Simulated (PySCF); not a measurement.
## Spinor energies of Hs¹⁰⁴⁺ (hassium, charge +104)

Start: [He] 2s2. Calculated with PySCF 2.14 in an uncontracted even-tempered set (16 s from 31 bohr⁻², ratio 2.6; 14 p from 40 bohr⁻², ratio 2.6; 7 d from 41 bohr⁻², ratio 2.8; 4 f from 760 bohr⁻², ratio 2.8): generalised Hartree-Fock with the X2C-1e Hamiltonian and a Gaussian nucleus; spin-orbit coupling (SO) screened by Boettger's factors.

```csv
spinor shell,electrons,"ε, screened SO (eV)",weight of nominal j (screened SO),"rms radius, screened SO (bohr)"
1s1/2,2,-190786.9,1.000,0.0116
2s1/2,2,-49149.2,1.000,0.0460
```

```csv
quantity,screened SO
E (hartree),-17889.80614
M_J,0
⟨J²⟩,0.000
⟨L²⟩,0.000
⟨S²⟩,0.000
```

Breit and QED terms are absent; they matter most for the inner s and p1/2 levels.

Densities and radii are taken from the X2C orbitals without a picture-change correction, which distorts them close to the nucleus.
